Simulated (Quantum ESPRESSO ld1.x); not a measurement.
Task: Po II, configuration [Xe] 4f14 5d9 6s2 6p3 6d1 (not the ground configuration). All-electron calculation, scalar-relativistic Kohn-Sham, OLYP, spin-unpolarised, spherical densities, point nucleus. Program: ld1.x of Quantum ESPRESSO 7.5. Some entries of the table are withheld. Estimate them.

orbital,occ.,eigenvalue (hartree),r(max) (bohr)
1s,2,(1),0.009471
2s,2,-619.706,0.05523
2p,6,-528.616,0.04623
3s,2,-150.990,0.1558
3p,6,-125.066,0.1565
3d,10,-99.5042,0.1275
4s,2,-35.6603,0.3494
4p,6,-27.1670,0.3696
4d,10,-17.6065,0.3746
4f,14,-7.10031,0.3340
5s,2,-7.00257,0.7516
5p,6,-4.56847,0.8370
5d,9,-1.84385,0.9876
6s,2,-1.09649,1.728
6p,3,-0.60139,2.120
7s,0,-0.22844,4.434
6d,1,(2),3.464
7p,0,-0.14668,6.044
7d,0,-0.07276,10.17
5f,0,-0.06147,8.872

Result: 
(1) 1s eigenvalue (hartree): -3428.74
(2) 6d eigenvalue (hartree): -0.17312

The run behind this took 2 s on one thread (processor not recorded).
